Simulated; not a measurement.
A set of 12 reactions (substitution), with CCSD(T)/CBS values in kJ/mol:

```json
{"reaction": "`CB(Cl)CN` + `NC(O)(O)F` → `COC(N)(O)F` + `NCBCl`", "ΔE": "100.2"}
{"reaction": "`[CH3][Al]([Cl])[Cl]` + `[O]=[Ta]([OH])([F])[F]` → `C[O][Ta](=[O])([F])[F]` + `[Cl][AlH][Cl]`", "ΔE": "96.1"}
{"reaction": "`CC[N](C)[AlH2]` + `C[SiH2]N[SiH3]` → `C[SiH2]N(C)[SiH3]` + `CC[NH][AlH2]`", "ΔE": "7.5"}
{"reaction": "`O[SiH2]C(O)O` + `N#CO` → `N#COC(O)O` + `O[SiH3]`", "ΔE": "7.4"}
{"reaction": "`CC[N](C)[AlH2]` + `CCSS` → `CCSSCC` + `C[NH][AlH2]`", "ΔE": "-34.4"}
{"reaction": "`CN[CH2][SnH3]` + `NC[TeH]` → `CNC[TeH]` + `N[CH2][SnH3]`", "ΔE": "0.9"}
{"reaction": "`[SiH3]CC=S` + CH₃NH₂ → `CNCC=S` + SiH₄", "ΔE": "63.6"}
{"reaction": "`CCOCN` + `OCO` → `NCOCO` + `CCO`", "ΔE": "25.2"}
{"reaction": "`CC1=NCS1` + `[NH2][AlH][OH]` → `C[NH][AlH][OH]` + `C1=NCS1`", "ΔE": "79.7"}
{"reaction": "`[CH3][AlH][I]` + `[CH3][AlH][SH]` → `[CH3][AlH][S]C` + `[AlH2][I]`", "ΔE": "71.5"}
{"reaction": "`CC(C)CC(C)(C)C` + `[OH][Cd][OH]` → `CC(C)[O][Cd][OH]` + `CC(C)(C)C`", "ΔE": "23.2"}
{"reaction": "`FC[B](Cl)[GaH2]` + `C#CO` → `C#COCF` + `Cl[BH][GaH2]`", "ΔE": "68.2"}
```

Isolated molecules relaxed with PBE0-D4/def2-TZVP; ΔE leaves out vibrations. CBS: MP2 limit from def2 TZ/QZ plus the TZ coupled-cluster correction, frozen cores. This one scheme is used for every species. DFT in def2-TZVPP. B3LYP here is the variant with VWN-RPA as its local correlation; programs differ in this. Elements past krypton have def2 core potentials. For Cd, Ga, I, Sn, Ta, Te outer-core shells are correlated without core-valence functions, which leaves a few kJ/mol of doubt a bond. Scalar relativity is left out up to krypton. One conformer a species, not always the lowest.

**Question.** Give the mean, mean absolute and largest difference (level minus CCSD(T)/CBS, kJ/mol) for: PBE-D4, r2SCAN-D4, PBE0-D4, B2PLYP, PBE, r2SCAN, PBE0, B3LYP, HF/def2-TZVPP, SCS-MP2/def2-TZVPP, CCSD/def2-TZVPP, HF/def2-QZVPP, MP2/def2-QZVPP, HF/CBS(def2). (Best estimate.)

**Answer.** Computed: 
| level | mean | mean absolute | largest |
| --- | --- | --- | --- |
| PBE-D4 | -1.1 | 2.1 | -9.5 |
| r2SCAN-D4 | -0.8 | 3.5 | -13.0 |
| PBE0-D4 | -0.3 | 1.6 | -6.4 |
| B2PLYP | -3.0 | 3.4 | -14.1 |
| PBE | -1.9 | 2.7 | -16.4 |
| r2SCAN | -1.1 | 3.9 | -16.1 |
| PBE0 | -1.1 | 2.3 | -12.8 |
| B3LYP | -4.3 | 4.8 | -21.9 |
| HF/def2-TZVPP | -8.9 | 9.3 | -27.0 |
| SCS-MP2/def2-TZVPP | -2.7 | 3.0 | -6.7 |
| CCSD/def2-TZVPP | -1.9 | 3.1 | -5.5 |
| HF/def2-QZVPP | -9.0 | 9.3 | -25.9 |
| MP2/def2-QZVPP | 1.9 | 2.7 | 5.8 |
| HF/CBS(def2) | -9.0 | 9.3 | -25.7 |

The largest T1 diagnostic in the set is 0.020, for `[O]=[Ta]([OH])([F])[F]` (customary mark 0.02).

CCSD(T)/CBS is a level of theory with its own doubt, and the functionals carry their triple-zeta basis error, so these figures describe this set and don't rank the functionals.

Wall-clock times of runs on species here (4 to 26 atoms): PBE-D4/def2-TZVPP single point (47 runs), 0.5 to 15 s each on 2 to 6 threads, plus one NVIDIA H100 GPU for 5 of the runs; r2SCAN-D4/def2-TZVPP single point (47 runs), 0.9 to 18 s each on 2 to 6 threads, plus one NVIDIA H100 GPU for 5 of the runs; PBE0-D4/def2-TZVP relaxation (47 runs), 2 s to 2 min each on 2 to 6 threads, plus one NVIDIA H100 GPU for 5 of the runs; PBE0-D4/def2-TZVP vibrational analysis (37 runs), 4.3 s to 5.1 min each on 2 to 4 threads, plus one NVIDIA H100 GPU for 3 of the runs. They ran on various AMD EPYC, Arm Neoverse and Intel Xeon processors (where recorded). Some hosts and some GPUs were shared, so the times are rough. The program was a development build.
